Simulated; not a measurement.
A set of 12 reactions (ligand exchange), with CCSD(T)/CBS values in kJ/mol:

```csv
reaction,ΔE
`C/C(Cl)=[CH]\[AlH2]` + `BBO` → `BB[O][AlH2]` + `C=C(C)Cl`,-121.8
`NB(F)[O][GeH3]` + `[CH3][AlH][SH]` → `[CH3][AlH][S][GeH3]` + `NB(O)F`,-14.4
`N[SiH](O)F` + HI → `O[SiH](F)I` + NH₃,-15.5
`F[C](F)(F)[GeH3]` + `O[SiH](F)S` → `O[SiH](F)[S][GeH3]` + `FC(F)F`,-90.8
`B[CH2][Al]([CH3])[CH3]` + `N=C=O` → `[CH3][Al]([CH3])[N]=C=O` + `BC`,-116.4
`CO[SiH](F)O[SiH2]F` + `O[SiH2]F` → `F[SiH2]O[SiH2]F` + `CO[SiH](O)F`,0.7
`[SiH3]C[SiH]1[AlH][SiH2]1` + `O[Si]O` → `O[Si]O[SiH3]` + `C[SiH]1[AlH][SiH2]1`,-90.0
`[SiH3][GeH2][CH2]S` + `[OH][Al]([OH])[F]` → `[OH][Al]([F])[O][SiH3]` + `S[CH2][GeH3]`,-87.5
`[SiH3]C[SiH]1[AlH][SiH2]1` + `[OH][GaH][SH]` → `[SiH3][O][GaH][SH]` + `C[SiH]1[AlH][SiH2]1`,-96.3
`BN(C)C` + `S[CH2][GeH3]` → `BS[CH2][GeH3]` + `CNC`,54.9
`C[Se]B[SiH3]` + NH₃ → `N[SiH3]` + `B[Se]C`,-47.1
`[SiH3][CH2][AlH][SiH2]Cl` + `C=CCO` → `C=CCO[SiH3]` + `[CH3][AlH][SiH2]Cl`,-74.0
```

Program: an electronic-structure code. Geometries: PBE0-D4/def2-TZVP. ΔE: electronic, gas phase. CCSD(T)/CBS adds triple-zeta CCSD(T) − MP2 to the extrapolated MP2 energy (def2 sets, frozen cores). This one scheme is used for every species. DFT in def2-TZVPP. B3LYP here is the variant with VWN-RPA as its local correlation; programs differ in this. Elements past krypton have def2 core potentials. For Ga, Ge, I, Se outer-core shells are correlated without core-valence functions, which leaves a few kJ/mol of doubt a bond. Scalar relativity is left out up to krypton. Each species was taken in one conformer, which may not be the lowest. Close contacts that the SMILES don't draw, and that count in the energies: Cl···Al 2.50 Å in `[SiH3][CH2][AlH][SiH2]Cl`.

Give the mean, mean absolute and largest difference (level minus CCSD(T)/CBS, kJ/mol) for: PBE0-D4, B3LYP-D4, ωB97M-V, B2PLYP, r2SCAN, PBE0, B3LYP, MP2/def2-TZVPP, SCS-MP2/def2-TZVPP, CCSD/def2-TZVPP, CCSD(T)/def2-TZVPP, MP2/def2-QZVPP, MP2/CBS(def2), CCSD/CBS(def2). (Best estimate.)

The calculation gave: 
```
             level  mean  mean absolute  largest
           PBE0-D4   4.0            7.0     14.8
          B3LYP-D4  -0.9            2.6     -5.4
           ωB97M-V   1.3            2.4      7.0
            B2PLYP  -3.0            5.7    -11.2
            r2SCAN   1.2            2.3     -5.2
              PBE0   2.8            4.8     11.4
             B3LYP  -3.0            7.2    -15.7
    MP2/def2-TZVPP  -1.6            2.1     -8.7
SCS-MP2/def2-TZVPP  -3.7            6.2    -10.6
   CCSD/def2-TZVPP  -1.5            4.8     10.6
CCSD(T)/def2-TZVPP   0.9            1.7      8.1
    MP2/def2-QZVPP  -2.4            2.4     -7.9
     MP2/CBS(def2)  -2.5            2.8     -7.9
    CCSD/CBS(def2)  -2.4            3.4     -7.0
```

The largest T1 diagnostic in the set is 0.018, for `N=C=O` (customary mark 0.02).

CCSD(T)/CBS is a level of theory with its own doubt, and the functionals carry their triple-zeta basis error, so these figures describe this set and don't rank the functionals.

Wall times of runs on species here (2 to 15 atoms): PBE0-D4/def2-TZVPP single point (44 runs), 0.35 to 9.6 s each on 2 to 4 threads, plus one NVIDIA H100 GPU for one of the runs; B97M-V/def2-TZVPP single point (37 runs), 0.9 to 20 s each on 2 to 4 threads; wB97M-V/def2-TZVPP single point (44 runs), 1.2 to 30 s each on 2 to 4 threads, plus one NVIDIA H100 GPU for one of the runs; MP2/def2-QZVPP single point (32 runs), 6.5 to 59 s each on 2 to 4 threads, plus one NVIDIA H100 GPU for one of the runs; PBE0-D4/def2-TZVP relaxation (44 runs), 2 s to 7.7 min each on 2 to 4 threads, plus one NVIDIA H100 GPU for 2 of the runs; PBE0-D4/def2-TZVP vibrational analysis (37 runs), 3.6 s to 5.8 min each on 2 to 4 threads, plus one NVIDIA H100 GPU for one of the runs. They ran on various AMD EPYC, Arm Neoverse and Intel Xeon processors (where recorded). Some hosts and some GPUs were shared, so the times are rough. The program was a development build.
